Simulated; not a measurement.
Values are calculated unless marked as measured or tabulated.
All-electron atom: Lr47+ in [Kr] 4d10 4f10.

Code: a radial shooting solver on a logarithmic mesh with Libxc functionals. Model: Dirac Kohn-Sham, exchange-only PBE, spin-unpolarised, spherical densities, finite nucleus; open shells fill j = l - 1/2 first; Fermi nuclear charge, rms radius 5.95 fm (estimated from 0.836 A^(1/3) + 0.57 fm).

Energy parts (eV):
part                   energy
total              -989814.03
kinetic            1312255.05
electron-nucleus  -2529375.41
Hartree             241133.90
exchange            -13827.57

Orbitals (lengths in bohr, moments of r in powers of bohr; r(max) is where P^2 peaks):
orbital  occ.  eigenvalue (eV)      <r^2>    r(max)       <r^4>      <r>
1s1/2       2        -155259.2  0.0001871  0.006496   1.047e-07  0.01143
2s1/2       2        -31921.80   0.002698   0.04045  0.00001329  0.04703
2p1/2       2        -31029.79   0.001798   0.02770   7.255e-06  0.03731
2p3/2       4        -24192.80   0.002949   0.03819  0.00001715  0.04915
3s1/2       2        -9758.196    0.01748    0.1149   0.0004665   0.1230
3p1/2       2        -9339.011    0.01545    0.1054   0.0003843   0.1145
3p3/2       4        -7705.423    0.02133    0.1258   0.0007105   0.1354
3d3/2       4        -7051.567    0.01574   0.09576   0.0004340   0.1159
3d5/2       6        -6744.264    0.01726    0.1010   0.0005119   0.1218
4s1/2       2        -3939.312    0.07597    0.2516    0.008170   0.2592
4p1/2       2        -3742.102    0.07405    0.2460    0.007927   0.2548
4p3/2       4        -3261.003    0.09563    0.2819     0.01303   0.2903
4d3/2       4        -2953.423    0.09019    0.2668     0.01211   0.2803
4d5/2       6        -2866.006    0.09616    0.2763     0.01368   0.2897
4f5/2       6        -2473.327    0.08036    0.2251     0.01041   0.2653
4f7/2       4        -2446.994    0.08280    0.2289     0.01099   0.2695
5s1/2       0        -2077.618     0.2494    0.4770     0.08376   0.4725
5p1/2       0        -1985.647     0.2534    0.4792     0.08719   0.4753
5p3/2       0        -1804.737     0.3067    0.5328      0.1269   0.5233

The highest occupied level is 4f7/2 at -2447.0 eV. Summed over all electrons, <r^2> = 2.773 bohr^2, which gives a Langevin (diamagnetic) susceptibility term of -2.2 x 10^-6 cm^3/mol. The density falls to 0.001 e/bohr^3 at r = 0.88 bohr. The electron density at the nucleus is 1.57e+07 e/bohr^3. For comparison, the ionisation energy in NIST's Atomic Spectra Database is 2380 eV (theoretical). In exact Kohn-Sham theory the highest level is minus the ionisation energy, but local and semilocal functionals leave it too shallow, through self-interaction and a potential that decays too fast; potentials with the right tail come closer.

Beside tabulated values, note that spin-unpolarised runs miss the spin-polarisation part of the exchange energy of open shells.

Time and hardware: the run behind this took 0.11 s on one thread (processor not recorded).
